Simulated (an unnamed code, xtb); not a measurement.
One start relaxed at several levels (xtb for GFN2-xTB, else the unnamed code in def2-TZVP; the unnamed code runs unrestricted): Al(Me)2 (intended: SMILES [CH3][Al][CH3]), torsions set: C2-Al1-C6-H7 = 60 deg, C6-Al1-C2-H3 = 180 deg.

```xyz
9

Al     0.2452     0.8824     0.0734
C     -0.6004     0.3356    -1.6787
H     -0.6907     1.1594    -2.3946
H     -1.6126    -0.0599    -1.5330
H     -0.0261    -0.4521    -2.1815
C      0.6112    -0.2908     1.6772
H      1.2831    -1.1274     1.4496
H     -0.2988    -0.7302     2.1039
H      1.0892     0.2829     2.4838
```
Charge 0, spin multiplicity 2.

Bonds are judged by distance (1.2 times the sum of covalent radii, 1.32 for bridging hydrogen, 1.5 where pieces are held stiffly; atoms across a flat four-ring of two O, N, S or halogen bridges, and doubly bridged s-block atoms, are not joined).

The multiplicity alone is fixed; the levels may sit in different spatial states.

```
level     first stationary point  lowering from it (kcal/mol)  final structure  point group  Al–C bonds (Å)   C–H bonds (Å)  lowest mode (cm⁻¹)  rough cost (core-s, shared machine)
--------  ----------------------  ---------------------------  ---------------  -----------  --------------  --------------  ------------------  -----------------------------------
GFN2-xTB                 minimum                          0.0       same bonds          C2v  2.018 to 2.019           1.097                  39                                    -
PBE                      minimum                          0.0       same bonds          C2v           1.985  1.098 to 1.104                  39                                  200
PBE0                     minimum                          0.0       same bonds          C2v           1.971  1.091 to 1.097                  40                                  300
```

GFN2-xTB: This xTB method has no spin polarisation; the multiplicity only sets the occupations.
PBE, PBE0: At the end point <S²> = 0.75.
